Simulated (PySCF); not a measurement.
An unknown is described by computed data only.

Elements present: C, Cl, Ge, H and O. Monoisotopic mass: 201.9007 u.

* NMR, other nuclei: isotropic shieldings of nuclei other than C and H, by class: -477 (1 O), 718 (2 Cl), 1503 (1 Ge) ppm [GIAO PBE0/pcSseg-1]
* Valence photoelectron: vertical ionisation energy: 9.21 eV [ΔSCF wB97X-D/def2-SVPD]
* Triplet: lowest triplet excitation (Tamm–Dancoff): 3.05 eV [TDA wB97X-D/def2-SVPD]
* Polarisability: 97.9 au [wB97X-D/def2-SVPD]
* Rotational structure: rotational constants A, B, C: 1.855, 0.808, 0.653 GHz [PBE0-D3(BJ)/def2-SVP]
* 13C NMR: chemical shifts (computed TMS as zero) by class: 232.5 (1 C), 72.5 (1 C), 43.0 (1 C) ppm [GIAO PBE0/pcSseg-1]
* UV, first state: lowest singlet excitation: 3.63 eV (342 nm, f = 0.002) [TDDFT wB97X-D/def2-SVPD]
* 1H NMR: chemical shifts (computed TMS as zero) by class: 5.43 (1 H), 4.54 (2 H), 2.55 (3 H) ppm [GIAO PBE0/pcSseg-1]

The electronic properties come from PySCF, for the isolated species, density fitting. Levels stand in brackets. One conformer (not necessarily the lowest) at the PBE0-D3(BJ)/def2-SVP geometry, without solvent, vibrations or thermal averaging. Relativistic effects, spin–orbit coupling among them, are left out although an element past zinc is present. NMR classes are plain means over equivalent atoms (diastereotopic ones count apart unless rotation or inversion swaps them), as if these changed places fast.

Question: Which formula fits the mass and the elements?

Answer: C3H6Cl2GeO (calculated 201.9007). No other formula that holds each of these elements comes within 0.0003 u with a fitting electron parity and a possible valence count.

Question: Give a SMILES that accounts for the data.

Answer: Numbering: `[CH3:1][C:2](=[O:3])[GeH2:4][CH:5]([Cl:6])[Cl:7]`. 3 carbons fall into 3 classes; from least to most shielded: carbonyl carbon [C2] (232.5 ppm), CHCl2 carbon [C5] (72.5 ppm), methyl carbon next to a carbonyl [C1] (43.0 ppm). Hydrogen classes from least to most shielded: 1 H on a CHCl2 carbon, C5 (5.43 ppm), 2 H on a germanium bonded to 2 C and 2 H, Ge4 (4.54 ppm), 3 H on a methyl carbon next to a carbonyl, C1 (2.55 ppm, a mean of values up to 0.5 ppm apart in this geometry). The other shieldings belong to: -477 ppm, carbonyl oxygen [O3]; 718 ppm, alkyl chlorine [Cl6/Cl7]; 1503 ppm, germanium bonded to 2 C and 2 H [Ge4]. The first electron is taken from the HOMO, whose largest Löwdin shares are 0.45 on the carbonyl oxygen, 0.18 on the carbonyl carbon, 0.14 on the germanium bonded to 2 C and 2 H and 0.10 on the methyl carbon next to a carbonyl. The optimised geometry has point group C1 and is an asymmetric top. Structure: `C[C](=O)[GeH2][CH](Cl)Cl`. The assignments are read from this structure; whether some other isomer fits the data as well wasn't checked. NMR values of atoms bound to Ge and several Cl lack the spin–orbit term that these neighbours bring.

The values belong to the conformer `[CH3:1][C:2](=[O:3])[GeH2:4][CH:5]([Cl:6])[Cl:7]`: C1–C2–Ge4–C5 105°, C2–Ge4–C5–Cl6 177°.

Wall-clock times with 13 atoms in the input: PBE0/pcSseg-1 NMR shielding, 59 s; PBE0-D3(BJ)/def2-SVP geometry optimisation, 4.2 min; TDDFT wB97X-D/def2-SVPD, 6.1 min. They ran on one thread of Arm Neoverse N1. Each time covers all that its run computed. The hosts were shared with other jobs.
